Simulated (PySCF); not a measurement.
## Electron correlation in No(2+) (nobelium, charge +2)

[Rn] 5f13 6d1, one real determinant (an excited configuration). Computed with PySCF 2.14 in cc-pVDZ-X2C (9s8p6d4f1g, 100 functions), with the spin-free X2C one-electron Hamiltonian (Gaussian nucleus). Frozen: [Xe] 4f14 5d10; 22 electrons correlated.

MP2 pair energies summed by pair of shells (mhartree):

```json
{"pair": "5f-5f", "energy": "-399.38", "share (%)": "45.4"}
{"pair": "5f-6p", "energy": "-273.65", "share (%)": "31.1"}
{"pair": "6p-6p", "energy": "-87.89", "share (%)": "10.0"}
{"pair": "5f-6s", "energy": "-52.39", "share (%)": "6.0"}
{"pair": "6s-6p", "energy": "-21.00", "share (%)": "2.4"}
{"pair": "5f-6d", "energy": "-19.88", "share (%)": "2.3"}
{"pair": "6p-6d", "energy": "-19.19", "share (%)": "2.2"}
{"pair": "6s-6s", "energy": "-3.78", "share (%)": "0.4"}
{"pair": "6s-6d", "energy": "-1.85", "share (%)": "0.2"}
```

Total MP2 correlation energy: -879.00 mhartree.

Same-spin part -339.11 and opposite-spin part -539.89 mhartree; SCS-MP2 scales them by 1/3 and 6/5 to -760.90 mhartree.

The reference is one real determinant that mixes LS terms of this configuration.
